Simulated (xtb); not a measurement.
C3H9FSi2, SMILES [SiH3]/C(=C/F)C[SiH3]. All values are semi-empirical tight-binding results from xtb (GFN2-xTB unless named), good for trends rather than for accurate numbers. The structure is a stationary point at GFN2-xTB. The structure was generated by enumeration; whether it is a known compound was not checked. Other conformers were not sampled.

### Question
Estimate the properties. (An estimate is asked for; the answer gives what the named calculation found.)

### Answer

```
Quantity                                         Result
----------------------------------------  -------------
orbital gap                                     4.10 eV
dipole moment                                    1.84 D
zero-point energy                         62.1 kcal/mol
G − E(el) at 298.15 K (modified RRHO)     40.4 kcal/mol
static polarisability (D4 model)             95.9 bohr³
solvation energy, GFN2-xTB/ALPB(water)    -0.6 kcal/mol
solvation energy, GFN2-xTB/ALPB(octanol)  -4.0 kcal/mol
```
